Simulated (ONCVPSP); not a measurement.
## Building the ONCV potential for niobium (Wu-Cohen, scalar-relativistic).

ONCVPSP 4.0.1 was run on this input:

```
# ATOM AND REFERENCE CONFIGURATION
# atsym  z   nc   nv     iexc    psfile
  Nb 41.00    6    4  -118130      upf
#
#   n    l    f
    1    0    2.00
    2    0    2.00
    2    1    6.00
    3    0    2.00
    3    1    6.00
    3    2   10.00
    4    0    2.00
    4    1    6.00
    4    2    4.00
    5    1    1.00
#
# PSEUDOPOTENTIAL AND OPTIMIZATION
# lmax
    2
#
#   l,   rc,      ep,       ncon, nbas, qcut
    0    1.50    0.00    3    8    6.90
    1    2.15    0.00    3    6    5.60
    2    1.50    0.00    3    6    5.80
#
# LOCAL POTENTIAL
# lloc, lpopt,  rc(5),   dvloc0
    2    5    1.50    0.00
#
# VANDERBILT-KLEINMAN-BYLANDER PROJECTORs
# l, nproj, debl
    0    2    1.90
    1    3    0.60
    2    0    3.00
#
# MODEL CORE CHARGE
# icmod, fcfact, rcfact
    3    6.00    1.35
#
# LOG DERIVATIVE ANALYSIS
# epsh1, epsh2, depsh
   -4.00    5.00    0.02
#
# OUTPUT GRID
# rlmax, drl
    6.00    0.01
#
# TEST CONFIGURATIONS
# ncnf
    4
# nvcnf
#   n    l    f
    5
    4    0    2.00
    4    1    6.00
    4    2    4.00
    5    1    0.00
    5    0    1.00
#
    4
    4    0    2.00
    4    1    6.00
    4    2    4.00
    5    1    0.00
#
    4
    4    0    2.00
    4    1    6.00
    4    2    3.00
    5    1    0.00
#
    4
    4    0    2.00
    4    1    6.00
    4    2    2.00
    5    1    0.00
#
```

Command:

```bash
oncvpsp.x < Nb.dat > Nb.out
```

Resulting log (shortened: citation, most of the input echo, consistency checks and plot data are left out):

```
ONCVPSP  (Optimized Norm-Conservinng Vanderbilt PSeudopotential)
scalar-relativistic version 4.0.1

#   n    l    f        energy (Ha)
    1    0    2.00    -6.9113055E+02
    2    0    2.00    -9.6707279E+01
    2    1    6.00    -8.6379028E+01
    3    0    2.00    -1.6164305E+01
    3    1    6.00    -1.2787515E+01
    3    2   10.00    -7.2597532E+00
    4    0    2.00    -2.1913006E+00
    4    1    6.00    -1.3141710E+00
    4    2    4.00    -1.5353585E-01
    5    1    1.00    -6.3579387E-02

Reference configufation results
  iterations    30
  all-electron total energy (Ha)   -3.81888872D+03

Begin loop to  construct optimized pseudo wave functions
and semi-local pseudopoentials for all angular momenta

WARNING wellstate: negative energy specified for n= 5 l=  0
WARNING scattering state with energy  0.25000000
WARNING will be used for the first projector

   Wellstate for l =  0  n =  5
     eigenvalue =   0.2500
     asymptotic potential =   0.7500
     half-point radius =  2.5749

Calculating optimized projector #   1

 for l=   0

    Fraction of norm inside rc  0.820546
    Optimizing pswf for qcut=   6.89 a_B^-1,  ecut=  23.75 Ha
    Residual kinetic energy error=  3.46D-05 Ha

    Energy error per electron        Cutoff
         Ha          eV             Ha
         0.01000     0.27211       14.64
         0.00100     0.02721       18.73
         0.00010     0.00272       22.26
         0.00001     0.00027       66.26

Calculating optimized projector #   2

 for l=   0

    Fraction of norm inside rc  0.096871
    Optimizing pswf for qcut=   6.89 a_B^-1,  ecut=  23.75 Ha
    Residual kinetic energy error=  4.30D-05 Ha

    Energy error per electron        Cutoff
         Ha          eV             Ha
         0.01000     0.27211       13.75
         0.00100     0.02721       18.68
         0.00010     0.00272       22.53
         0.00001     0.00027       36.12

   Wellstate for l =  1  n =  6
     eigenvalue =   0.5364
     asymptotic potential =   1.0364
     half-point radius =  6.2740

Calculating optimized projector #   1

 for l=   1

    Fraction of norm inside rc  0.944633
    Optimizing pswf for qcut=   5.61 a_B^-1,  ecut=  15.73 Ha
    Residual kinetic energy error=  1.57D-06 Ha

    Energy error per electron        Cutoff
         Ha          eV             Ha
         0.01000     0.27211        8.47
         0.00100     0.02721       10.88
         0.00010     0.00272       12.80
         0.00001     0.00027       14.39

Calculating optimized projector #   2

 for l=   1

    Fraction of norm inside rc  0.030762
    Optimizing pswf for qcut=   5.61 a_B^-1,  ecut=  15.73 Ha
    Residual kinetic energy error=  1.53D-07 Ha

    Energy error per electron        Cutoff
         Ha          eV             Ha
         0.01000     0.27211        5.37
         0.00100     0.02721        8.36
         0.00010     0.00272       10.79
         0.00001     0.00027       12.75

Calculating optimized projector #   3

 for l=   1

    Fraction of norm inside rc  0.085485
    Optimizing pswf for qcut=   5.61 a_B^-1,  ecut=  15.73 Ha
    Residual kinetic energy error=  6.14D-07 Ha

    Energy error per electron        Cutoff
         Ha          eV             Ha
         0.01000     0.27211        6.97
         0.00100     0.02721        9.66
         0.00010     0.00272       11.84
         0.00001     0.00027       13.53

Calculating optimized projector #   1

 for l=   2

    Fraction of norm inside rc  0.305537
    Optimizing pswf for qcut=   5.81 a_B^-1,  ecut=  16.86 Ha
    Residual kinetic energy error=  8.96D-04 Ha

    Energy error per electron        Cutoff
         Ha          eV             Ha
         0.01000     0.27211       12.30
         0.00100     0.02721       16.74
         0.00010     0.00272       47.62
         0.00001     0.00027       77.69

Construct Vanderbilt / Kleinmman-Bylander projectors

B matrix Hermiticity error, ll=   0
   1   2    3.3750E-04

  Orthonormal projector coefficients  2.1355E+01  2.4541E+00

B matrix Hermiticity error, ll=   1
   1   2    5.8944E-05
   1   3   -1.3373E-04
   2   3    1.0782E-05

  Orthonormal projector coefficients -2.9307E+01  2.8443E+00  7.8322E-01

Model core correction analysis
  based on d2Exc/dn_idn_j

d2excae - all-electron derivatives

   -3.259722D-02   -2.893749D-02   -1.395903D-02   -8.712594D-04
   -2.893770D-02   -2.739294D-02   -1.586211D-02   -9.091861D-04
   -1.395927D-02   -1.586211D-02   -1.894575D-02   -7.292987D-03
   -8.712417D-04   -9.089742D-04   -7.281677D-03   -3.265116D-02

d2excps - pseudofunction derivatives with no core correction

   -3.901562D-02   -3.367320D-02   -1.537105D-02   -1.115047D-03
   -3.367395D-02   -3.070480D-02   -1.683892D-02   -1.094970D-03
   -1.537150D-02   -1.683899D-02   -1.941977D-02   -7.337877D-03
   -1.115079D-03   -1.094776D-03   -7.326567D-03   -3.266165D-02

rms 2nd derivative error    2.541367E-03

rmatch, rhocmatch    0.7900    9.7454

Teter function model core charge with specified parameters

d2excps - pseudofunction derivatives with core correction

   -3.041212D-02   -2.743988D-02   -1.401941D-02   -8.004229D-04
   -2.744002D-02   -2.607479D-02   -1.581951D-02   -8.615067D-04
   -1.401962D-02   -1.581948D-02   -1.918534D-02   -7.286444D-03
   -8.003939D-04   -8.612897D-04   -7.275133D-03   -3.265006D-02

rms 2nd derivative error    8.322051E-04

Pseudoatom total energy  -57.156534

Diagnostic tests using Vanderbilt-Kleinman-Bylander pseudopotentials
  1 or more projectors used as specified by nproj input data

   l    rcore       rmatch      e in        delta e   norm test  slope test

   0   1.5073995   1.5531674  -2.1913006   0.0000773   1.0000718   1.0001218
   0   1.5073995   1.5531674   0.2500000   0.0000276   1.0004707   1.0004707

   1   2.1582771   2.2238071  -1.3141710  -0.0002398   1.0004889   1.0003589
   1   2.1582771   2.2238071  -0.0635794  -0.0000024   0.9999269   1.0000171
   1   2.1582771   2.2238071   0.5364206  -0.0000060   1.0001514   1.0001514

   2   1.5073995   1.5531674  -0.1535359  -0.0000092   0.9999841   0.9992379

 Testing for bound ghosts
   n   l    E NL Schr. Eq   E Basis Diag.   E Cutoff

   1   0       -2.191223       -2.191296    115.75

   2   1       -1.314411       -1.314353     48.15
   3   1       -0.063582       -0.000672     48.15

 Testing for highly-localized positive-energy ghosts
       l    <radius>/rc     E Basis Diag.   E Cutoff

       0        0.494303       15.928614    115.75  WARNING - GHOST(+)

       1        0.549659       12.826501     48.15  WARNING - GHOST(+)

       1        0.728090       23.685640     48.15  WARNING - GHOST(+)

Test configuration 0

   n   l     f        eae           eps        diff
   1   0  2.0000 -691.13054978
   2   0  2.0000  -96.70727904
   2   1  6.0000  -86.37902844
   3   0  2.0000  -16.16430504
   3   1  6.0000  -12.78751488
   3   2 10.0000   -7.25975322
   4   0  2.0000   -2.19130061   -2.19122327    7.73D-05
   4   1  6.0000   -1.31417098   -1.31441078   -2.40D-04
   4   2  4.0000   -0.15353585   -0.15354510   -9.25D-06
   5   1  1.0000   -0.06357939   -0.06358182   -2.43D-06

    Total energies and differences
      AE_ref= -3.81888872D+03  AE_tst= -3.81888872D+03  dif=  0.00D+00
      PS_ref= -5.71565342D+01  PS_tst= -5.71565342D+01  dif=  1.58D-12
      PSP excitation error= -1.58D-12

Test configuration 1

   n   l     f        eae           eps        diff
   1   0  2.0000 -691.08480915
   2   0  2.0000  -96.66316410
   2   1  6.0000  -86.33485780
   3   0  2.0000  -16.11953032
   3   1  6.0000  -12.74275966
   3   2 10.0000   -7.21513972
   4   0  2.0000   -2.14521916   -2.14488775    3.31D-04
   4   1  6.0000   -1.26767638   -1.26780247   -1.26D-04
   4   2  4.0000   -0.11199054   -0.11202119   -3.07D-05
   5   0  1.0000   -0.14754877   -0.14751342    3.54D-05

    Total energies and differences
      AE_ref= -3.81888872D+03  AE_tst= -3.81900002D+03  dif= -1.11D-01
      PS_ref= -5.71565342D+01  PS_tst= -5.72678190D+01  dif= -1.11D-01
      PSP excitation error= -1.21D-05

Test configuration 2

   n   l     f        eae           eps        diff
   1   0  2.0000 -691.32018681
   2   0  2.0000  -96.89455436
   2   1  6.0000  -86.56652220
   3   0  2.0000  -16.35190489
   3   1  6.0000  -12.97511456
   3   2 10.0000   -7.44718587
   4   0  2.0000   -2.38027703   -2.38054016   -2.63D-04
   4   1  6.0000   -1.50425553   -1.50469710   -4.42D-04
   4   2  4.0000   -0.34136281   -0.34136295   -1.43D-07

    Total energies and differences
      AE_ref= -3.81888872D+03  AE_tst= -3.81875615D+03  dif=  1.33D-01
      PS_ref= -5.71565342D+01  PS_tst= -5.70239243D+01  dif=  1.33D-01
      PSP excitation error= -4.18D-05

Test configuration 3

   n   l     f        eae           eps        diff
   1   0  2.0000 -691.73533866
   2   0  2.0000  -97.31419147
   2   1  6.0000  -86.98579601
   3   0  2.0000  -16.76943073
   3   1  6.0000  -13.39262952
   3   2 10.0000   -7.86511696
   4   0  2.0000   -2.78803202   -2.78767811    3.54D-04
   4   1  6.0000   -1.90541760   -1.90555107   -1.33D-04
   4   2  3.0000   -0.70088802   -0.70089077   -2.75D-06

    Total energies and differences
      AE_ref= -3.81888872D+03  AE_tst= -3.81824105D+03  dif=  6.48D-01
      PS_ref= -5.71565342D+01  PS_tst= -5.65088270D+01  dif=  6.48D-01
      PSP excitation error= -3.95D-05

Test configuration 4

psatom: WARNING lschvkbb convergence error n,l,iter=   3   1   4
ea(ii),et,emin,emax -6.949421E-02 -7.644363E-02 -7.644363E-02 -7.644363E-02
run_config: WARNING for fully non-local PS atom, stg. 1
 WARNING no output for configuration 5
```

The run took about 3.3 s on one core of a shared server CPU.
